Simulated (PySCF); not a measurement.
How methods differ on the ionisation energy of Ra⁷⁷⁺

Ra⁷⁷⁺ [Ne] 3s1 (2S) → Ra⁷⁸⁺ [Ne] (1S), as a difference of total energies. Calculation: PySCF 2.14, in an uncontracted even-tempered set (16 s from 27 bohr⁻², ratio 2.5; 12 p from 35 bohr⁻², ratio 2.5; 4 d from 120 bohr⁻², ratio 2.7; 4 f from 190 bohr⁻², ratio 2.7); scalar relativity by spin-free X2C-1e. Correlated levels: outer shells: 1s2 frozen; virtual orbitals above 40 to 60 times the deepest correlated orbital energy dropped. The calculations carry no spin-orbit coupling.

| method | ionisation energy (eV) |
| --- | --- |
| UHF | 10899.3 |
| LDA | 10903.3 |
| PBE | 10911.2 |
| PBE0 | 10908.3 |
| r2SCAN | 10898.1 |
| PBEsol | 10906.0 |
| B2PLYP | 10905.5 |
| MP2 (outer shells) | 10900.2 |
| SCS-MP2 (outer shells) | 10900.0 |

Breit and QED terms and the two-electron picture change are absent.

For comparison: 10890 ± 120 eV (theoretical estimate listed by NIST; NIST Atomic Spectra Database, ionization energies).
